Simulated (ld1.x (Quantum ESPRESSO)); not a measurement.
## Plane-wave convergence, RRKJ potential for hydrogen (H)

- Element: hydrogen (H)
- Generator: ld1.x (Quantum ESPRESSO) 7.5
- Type: norm-conserving RRKJ (Kleinman–Bylander form)
- Functional: LDA (PZ)
- Relativity: fully relativistic
- Frozen core: none
- Valence charge: 1
- Reference configuration: 1s1
- Partial waves: 1s (bound): rc 1.25 bohr; 2p channel at -0.1 Ry: rc 1.00 bohr
- Local potential: all-electron potential smoothed inside 1.15 bohr (lloc = -1)
- Core correction: none

Open shells are filled in proportion to 2j + 1 (rel_dist='average').

The pseudo-atom Hamiltonian at the reference potential is diagonalised in spherical Bessel functions j_l(qr) that vanish at 20 bohr, with q² up to the cutoff. All-electron valence levels (Ry): 1s -0.4673.

How do the lowest levels (Ry) of each channel move with the cutoff, and are there ghosts?

```tsv
cutoff (Ry)	s #1	s #2	p1/2 #1	p3/2 #1	p3/2 #2	d #1	f #1	f #2	Σ f·Δε (mRy)
8	-0.4189	0.0147	0.0306	0.0306	0.1008	0.0775	0.1194	0.2598	48.4
12	-0.4415	0.0136	0.0305	0.0305	0.1007	0.0775	0.1194	0.2598	25.9
18	-0.4569	0.0128	0.0305	0.0305	0.1007	0.0775	0.1194	0.2598	10.5
25	-0.4629	0.0126	0.0305	0.0305	0.1007	0.0775	0.1194	0.2598	4.4
35	-0.4665	0.0124	0.0305	0.0305	0.1007	0.0775	0.1194	0.2598	0.9
45	-0.4672	0.0123	0.0305	0.0305	0.1007	0.0775	0.1194	0.2598	0.1
400	-0.4673	0.0123	0.0305	0.0305	0.1007	0.0775	0.1194	0.2598	0.0
```

Result: no extra level below or beside the all-electron valence levels (s, p1/2, p3/2, d, f tested); 10 mRy is reached at 21 Ry and 1 mRy at 35 Ry.

Run time: the calculation behind this needed 0.26 s (wall time) on one thread (processor not recorded).
